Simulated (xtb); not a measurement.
CaCl (SMILES [Cl][Ca+]), charge +1, singlet, from a rough starting geometry (GFN-xTB shapes and energies of metal compounds can be far from the true ones).

xtb was given this input:
```
$ xtb mol.xyz --gfn 2 --chrg 1 --opt vtight --json

# file mol.xyz
2

Ca    -0.62621239    -0.67412126    -0.61574680
Cl     0.69228293     0.69224109     0.62622451
```

Problem. Estimate the HOMO-LUMO gap that GFN2-xTB (xtb 6.7.1) returns for this input.

Solution. 1.80 eV

Problem. What is the computed total energy at the end of the optimisation (GFN2-xTB)?

Solution. -4.5896 Eh
